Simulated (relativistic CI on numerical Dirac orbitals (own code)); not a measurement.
Sensitivity of the levels of Mc LXXVII to α and to the nuclear radius

These numbers are calculated, not measured: Dirac-Coulomb-Breit CI, orbitals from a KLI potential per configuration, derivatives by finite differences, unscaled Slater integrals, QED left out (own radial code, finite nucleus).

Configuration list (outside the closed core [Ar] 3d10): 4s²4p⁶4d³, 4s²4p⁶4d²4f, 4s²4p⁶4d4f², 4s²4p⁵4d⁴, 4s4p⁶4d⁴, 4s²4p⁶4d4f5s, 4s²4p⁶4d²5s, 4p⁶4d⁵. Levels of other configurations are missing.

With x = (α/α₀)² − 1 an excitation energy changes as ω = ω₀ + qx; K = 2q/ω₀ is the relative enhancement. Terms are leading LS components, so labels can repeat. The field-shift factor is F = δν/δ⟨r²⟩ for the transition from the lowest level.

Lowest level 4s²4p⁶4d³ ²D3/2.

```tsv
Level	ω₀ (cm⁻¹)	q (cm⁻¹)	F (GHz/fm²)
4s²4p⁶4d³ ⁴F5/2	1415490	1.549e+06	560
4s²4p⁶4d³ ⁴P3/2	1446476	1.549e+06	559
4s²4p⁶4d³ ²H9/2	1477861	1.54e+06	567
4s²4p⁶4d³ ⁴P1/2	1480509	1.549e+06	556
4s²4p⁶4d³ ²G7/2	1482525	1.546e+06	562
4s²4p⁶4d³ ²D5/2	1630492	1.559e+06	568
4s²4p⁵4d⁴ ²P°3/2	2664481	287300	678
4s²4p⁶4d³ ⁴F7/2	2881446	3.098e+06	1120
4s²4p⁶4d³ ⁴F9/2	2916268	3.096e+06	1130
4s²4p⁶4d³ ⁴P3/2	2938864	3.103e+06	1120
4s²4p⁶4d³ ²P1/2	2958266	3.102e+06	1120
4s²4p⁶4d³ ⁴P5/2	2958300	3.101e+06	1110
4s²4p⁶4d³ ²H11/2	2973196	3.092e+06	1140
4s²4p⁶4d³ ²F7/2	3020982	3.097e+06	1120
4s²4p⁶4d³ ²F5/2	3026185	3.106e+06	1120
4s²4p⁶4d³ ²D3/2	3145340	3.108e+06	1130
4s²4p⁵4d⁴ ⁴D°5/2	4027216	1.831e+06	1230
4s²4p⁵4d⁴ ⁴P°1/2	4080316	1.832e+06	1220
4s²4p⁵4d⁴ ²D°3/2	4087654	1.829e+06	1230
4s²4p⁵4d⁴ ²F°7/2	4091143	1.826e+06	1240
4s²4p⁵4d⁴ ⁴F°9/2	4092770	1.823e+06	1240
4s²4p⁵4d⁴ ²H°11/2	4122679	1.816e+06	1240
4s²4p⁵4d⁴ ²F°7/2	4142545	1.832e+06	1240
```

At this charge energies of transitions that change n are usually good to better than 1 %, and those within a shell (Δn = 0) to a few per cent.

Question: Which transition from the lowest level has the largest |K|?

Answer: 4s²4p⁶4d³ ⁴F5/2 at 1415490 cm⁻¹, K = 2.19.
